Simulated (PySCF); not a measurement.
Calculation: B3LYP-D3(BJ)/def2-TZVP // BP86-D3(BJ)/def2-SVP in PySCF. Isolated molecules, 0 K electronic values unless said otherwise. One relaxed conformer stands for a flexible species; it need not be the lowest. B3LYP has the VWN-RPA correlation part, as in Gaussian. 

Reference species: [Mo(NH2)5(CH3)] (neutral, multiplicity 1).

The LUMO comes out as -1.98 eV and the HOMO–LUMO gap is 3.98 eV.

Changed species: [Mo(NH2)3(CH3)3] (3 of 6 NH2 replaced by CH3; the reference has 1 of 6 NH2 replaced by CH3).

Give the shifts of the LUMO and HOMO–LUMO gap.

the LUMO falls by 0.59 eV, to -2.57 eV; the HOMO–LUMO gap decreases by 0.07 eV, to 3.91 eV.
